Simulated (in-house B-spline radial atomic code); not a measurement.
Checks on a self-consistent run for Th6+, [Xe] 4f14 5d10 6s2 (6p1/2)1 (6p3/2)3. Method: Dirac-Hartree-Fock, average of the jj configuration, Fermi nucleus of rms radius 5.7848 fm. Calculated with a B-spline radial code for spherical atoms.

```csv
orbital,q,ε (Eh),<1/r>,<r²>,small-component weight
1s1/2,2,-4060.77396,117.798,0.000278624,0.12093
2s1/2,2,-760.88503,29.6548,0.00411729,0.028399
2p1/2,2,-732.23205,29.5685,0.00285729,0.028496
2p3/2,4,-605.92134,22.2038,0.00402202,0.02432
3s1/2,2,-195.43282,10.8266,0.0265751,0.0097328
3p1/2,2,-182.45768,10.7222,0.0239823,0.0096728
3p3/2,4,-153.21737,8.78755,0.0301024,0.0084641
3d3/2,4,-132.63321,8.67006,0.0227271,0.0083188
3d5/2,6,-126.68098,8.26981,0.0243641,0.0080083
4s1/2,2,-52.50501,4.62128,0.123963,0.003473
4p1/2,2,-46.65722,4.5095,0.124257,0.0033727
4p3/2,4,-39.02595,3.86753,0.151243,0.0029423
4d3/2,4,-29.63396,3.67863,0.151952,0.0027243
4d5/2,6,-28.21187,3.53912,0.160794,0.0026102
4f5/2,6,-15.84463,3.24956,0.157812,0.0022472
4f7/2,8,-15.48694,3.19721,0.162317,0.0022004
5s1/2,2,-13.84896,2.00752,0.549384,0.0010522
5p1/2,2,-11.52191,1.89597,0.603006,0.00096367
5p3/2,4,-9.77985,1.66919,0.729681,0.00082583
5d3/2,4,-6.23798,1.45562,0.929469,0.00065349
5d5/2,6,-5.97731,1.40315,0.987605,0.00061782
6s1/2,2,-4.13533,0.883258,2.49582,0.00027898
6p1/2,1,-3.42727,0.811336,2.9283,0.00024347
6p3/2,3,-3.03670,0.725347,3.51989,0.00020493
```

Electron-electron repulsion V_ee = 9279.8366 hartree.

Q: What total energy follows from the eigenvalues?

A: The eigenvalues count the repulsion twice, so E = Σqε - V_ee = -17223.420 - 9279.837 = -26503.257 hartree; the run printed -26503.257.

Q: Does the Dirac virial theorem hold?

A: For a point nucleus E = -2c²Σq·w, with w the small-component weight. Here Σq·w = 0.7051 and c = 137.0360, so the ratio E/(-2c²Σq·w) is 1.000804; the finite nucleus accounts for the departure from 1.

Q: What diamagnetic shielding (Lamb formula) and susceptibility (Langevin formula) do the radii give?

A: σ = (α²/3)Σq<1/r> = 753.64/(3·137.036²) = 13377 ppm, and χ = -0.79199×10⁻⁶·Σq<r²> = -30.69×10⁻⁶ cm³/mol with Σq<r²> = 38.755 bohr². Both are non-relativistic formulas without the paramagnetism of open shells; for so heavy an element the full relativistic shielding is larger by tens of per cent and can be twice as large.

Time and hardware: the calculation behind this took 1.5 s of wall time on one thread (processor not recorded).
